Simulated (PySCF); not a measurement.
C6H6O, SMILES C1(C=COC1)=C=C.

The structure is a stationary point at B3LYP-D3(BJ)/def2-SVP. The structure was generated by enumeration, and PubChem lists no compound with its InChIKey, so it may never have been made. Other conformers were not sampled.

Vertical ionisation energy (IE) and electron affinity (EA) in eV. Rows of orbital energies are one-electron estimates. Where ΔSCF, EOM or ADC give a negative EA the extra electron is unbound and the value depends on the basis.

```
level                                           IE    EA
--------------------------------------------  ----  ----
−ε(HOMO), −ε(LUMO), M06-2X/def2-TZVP (PySCF)     …     …
−ε(HOMO), −ε(LUMO), PBE/def2-TZVP (PySCF)     4.75  1.32
```

### Question
Complete the blanks. (An estimate is asked for; the answer gives what the named calculation found.)

### Answer

- −ε(HOMO), −ε(LUMO), M06-2X/def2-TZVP (PySCF), IE: 6.90
- −ε(HOMO), −ε(LUMO), M06-2X/def2-TZVP (PySCF), EA: -0.40
